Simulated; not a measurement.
The numbers below are computed, except where a source is named.
Species: Mc. Configuration: [Rn] 5f14 6d10 7s2 7p3 (a chosen configuration; the ground configuration is not known).

Code: a radial shooting solver on a logarithmic mesh with Libxc functionals. Model: scalar-relativistic Kohn-Sham, PBE, spin-polarised, spherical densities, point nucleus; open shells are filled with parallel spins first (spin-orbit coupling, left out, can overturn this in heavy ions).

Energy parts (eV):
total: -1378467.68
kinetic: 1924968.97
electron-nucleus: -3767285.36
Hartree: 483498.87
exchange-correlation: -19650.15

Orbitals (lengths in bohr, moments of r in powers of bohr):
orbital  occ.  eigenvalue (eV)      <r^4>       <r>
1s up       1        -209200.0  5.028e-08  0.009176
1s down     1        -209200.0  5.028e-08  0.009176
2s up       1        -43223.77  5.998e-06   0.03870
2s down     1        -43223.76  5.998e-06   0.03870
2p up       3        -31406.34  8.055e-06   0.04013
2p down     3        -31406.32  8.055e-06   0.04013
3s up       1        -11654.29  0.0002169    0.1017
3s down     1        -11654.28  0.0002169    0.1017
3p up       3        -8523.579  0.0003487    0.1132
3p down     3        -8523.567  0.0003487    0.1132
3d up       5        -6808.186  0.0002848    0.1048
3d down     5        -6808.176  0.0002848    0.1048
4s up       1        -3379.417   0.004046    0.2171
4s down     1        -3379.401   0.004046    0.2171
4p up       3        -2371.814   0.007022    0.2479
4p down     3        -2371.798   0.007022    0.2479
4d up       5        -1720.072   0.008570    0.2563
4d down     5        -1720.056   0.008570    0.2563
4f up       7        -1128.936   0.007652    0.2425
4f down     7        -1128.920   0.007651    0.2425
5s up       1        -905.4505    0.05732    0.4267
5s down     1        -905.4205    0.05732    0.4267
5p up       3        -569.0777     0.1106    0.5006
5p down     3        -569.0509     0.1106    0.5006
5d up       5        -329.1897     0.1861    0.5625
5d down     5        -329.1549     0.1860    0.5624
5f up       7        -111.4646     0.4023    0.6560
5f down     7        -111.4159     0.4021    0.6560
6s up       1        -179.1483     0.9225    0.8557
6s down     1        -179.0676     0.9227    0.8558
6p up       3         -85.5021      2.415     1.078
6p down     3         -85.4352      2.400     1.077
6d up       5         -21.5683      10.27     1.479
6d down     5         -21.2215      9.587     1.462
7s up       1         -19.1721      33.58     2.052
7s down     1         -18.0961      31.47     2.019
7p up       3          -4.7705      243.6     3.243
7p down     0          -3.0549      258.2     3.252

The highest occupied level is 7p up at -4.770 eV. Summed over all electrons, <r^2> = 94.80 bohr^2, which gives a Langevin (diamagnetic) susceptibility term of -75.1 x 10^-6 cm^3/mol.

The calculation behind this took 0.47 s of wall time on one thread (processor not recorded).
